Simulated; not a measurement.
BCl, triplet, geometry from GFN2-xTB (the spin is typed, not shown lowest).

The program was given this input:
Input:
```yaml
crystal:
  periodic: [false, false, false]
  atoms:
    - {symbol: B, position_ang: [-0.00000000, -0.00000000, -1.29965053]}
    - {symbol: Cl, position_ang: [0.00000000, 0.00000000, 0.38225016]}
basis:
  gaussian:
    orbitals: cc-pVTZ
hamiltonian:
  xc: b3lyp
magnetization: {spin_polarized: true, initial_magnetization: 2}
```

Q: What does this run give for the total energy, number of basis functions, <S^2>?

A: 
The total energy is -484.9405 Eh and the number of basis functions is 64. The <S^2> is 2.004.
